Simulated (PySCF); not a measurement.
# Identify the compound

The spectra below were simulated for a compound C$_{7}$H$_{7}$N$_{3}$.

1H NMR (400 MHz, computed): δ 8.88 (d, 1H), 7.97 (d, 1H), 7.33 (m, 1H), 7.12 (m, 1H), 2.89 (s, 3H).

13C{1H} NMR (computed): δ 139.0 (C), 137.8 (C), 129.6 (CH), 127.0 (CH), 123.6 (CH), 119.1 (CH), 13.1 (CH3).

Isolated molecule, single conformer, rapidly exchanging positions averaged, non-relativistic Hamiltonian. PBE0/pcSseg-1 with gauge-including orbitals; GFN2-xTB geometry; PySCF 2.14.

References, each an isolated molecule treated in the same way: 1H, 13C against TMS.

**Question.** Which of these isomers gave the spectra?
A. C#Cc1nc(C)nnc1C
B. C#Cc1nncnc1CC
C. Cc1ccc2cnnn2c1
D. Cc1nnn2ccccc12

**Answer.** D. 

1. The formula gives 6 degrees of unsaturation (2 rings in the answer).
2. 7 carbon signals for 7 carbons: no two carbons are equivalent.
3. Carbon types of the structure: 2 × C, 4 × CH, 1 × CH3, which accounts for all hydrogens.
4. δC 139.0: ring-fusion aromatic carbon.
5. δC 137.8: substituted aromatic carbon next to a ring nitrogen.
6. δC 129.6: aromatic CH next to a ring nitrogen.
7. δC 127.0, 123.6, 119.1: aromatic CH.
8. δH 8.88: hydrogen on an aromatic CH next to a ring nitrogen; ring current plus the neighbouring ring nitrogen.

The others: C#Cc1nc(C)nnc1C would give 3 signals for carbon-bound and other non-exchanging H, not 5; Cc1ccc2cnnn2c1 has carbons computed at 139.7, 131.3, 129.8, 128.9, 127.3, 123.4, 21.3; C#Cc1nncnc1CC would give 4 signals for carbon-bound and other non-exchanging H, not 5.

Shifts are as computed. Against solution values, carbons near 30 ppm lie about +3 ppm off and those near 130 ppm about +5 ppm. Of 1211 compounds with measured shifts, 218 miss one by over three times the rms of a fit or turn the order of signals round; such compounds aren't used in these exercises. Multiplicities follow the n + 1 count of equivalent neighbours, as no J values were calculated; m marks all less simple cases, F and P coupling included.

Cost: 4 timed runs behind this (PBE0/pcSseg-1 NMR shielding; inputs of 17 atoms) took 47 s to 2.2 min of wall time each, on one thread of Arm Neoverse N1 (where recorded). Some hosts were shared with other jobs, which can slow a run.
